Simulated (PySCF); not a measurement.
## How the method moves the HOMO and LUMO of `Cc1cccc(F)c1`

Species: C7H7F.
SMILES with atom numbers: `[CH3:1][c:2]1[cH:3][cH:4][cH:5][c:6]([F:7])[cH:8]1` (hydrogens: H9, H10, H11 on C1; H12 on C3; H13 on C4; H14 on C5; H15 on C8)

Geometry (PBE0-D3(BJ)/def2-SVP, Å), atoms numbered from 1 in this order:
```
atom  x, y, z in Å
C1     2.272    0.040   -0.227
C2     0.772    0.109   -0.194
C3    -0.004   -1.056   -0.228
C4    -1.394   -0.989   -0.166
C5    -2.044    0.240   -0.070
C6    -1.266    1.390   -0.040
F7    -1.866    2.578    0.046
C8     0.121    1.343   -0.101
H9     2.621   -0.838   -0.790
H10    2.682   -0.042    0.794
H11    2.709    0.939   -0.684
H12    0.489   -2.028   -0.306
H13   -1.985   -1.908   -0.195
H14   -3.131    0.321   -0.024
H15    0.681    2.280   -0.078
```

Basis pcSseg-1 throughout (PySCF), one geometry. Geometry: PBE0-D3(BJ)/def2-SVP; no solvent, vibrations or thermal averaging.

Question: How do the orbital energies, the gap and the dipole change with the method?

Answer: 
```
  method                    kind  HOMO (eV)  LUMO (eV)  gap (eV)  μ (D)  SCF cycles
    BLYP                     GGA      -5.81      -1.13      4.67   1.55          15
    OPBE                     GGA      -5.96      -1.21      4.76   1.53          16
     KT2                     GGA      -6.01      -1.28      4.74   1.60          15
    BP86                     GGA      -6.09      -1.40      4.70   1.58          14
     LDA                     LDA      -6.20      -1.53      4.66   1.66          14
    PBE0           global hybrid      -7.06      -0.43      6.63   1.73          14
mPW1PW91           global hybrid      -7.09      -0.45      6.64   1.75          14
 wB97X-D  range-separated hybrid      -8.84       1.30     10.13   1.79          13
```

The HOMO spans 3.03 eV, from BLYP down to wB97X-D, and the gap runs from 4.66 eV (LDA) to 10.13 eV (wB97X-D). The dipole ranges from 1.53 D (OPBE) to 1.79 D (wB97X-D). This basis has no diffuse functions.

The vertical ΔSCF ionisation energy at CAM-B3LYP/def2-SVPD is 9.03 eV; −ε(HOMO) comes closest to it with wB97X-D (8.84 eV).

Cost: 9 timed runs behind this (inputs of 15 atoms) took 22 s to 2.2 min of wall time each (median 25 s), on one thread (processor not recorded). Of these: PBE0/pcSseg-1 NMR shielding, 22 s; BP86/pcSseg-1 NMR shielding, 23 s; LDA/pcSseg-1 NMR shielding, 24 s; wB97X-D/pcSseg-1 NMR shielding, 25 s; BLYP/pcSseg-1 NMR shielding, 31 s; TDDFT CAM-B3LYP/def2-SVPD, 2.2 min. The times give a sense of scale, and aren't a controlled comparison.
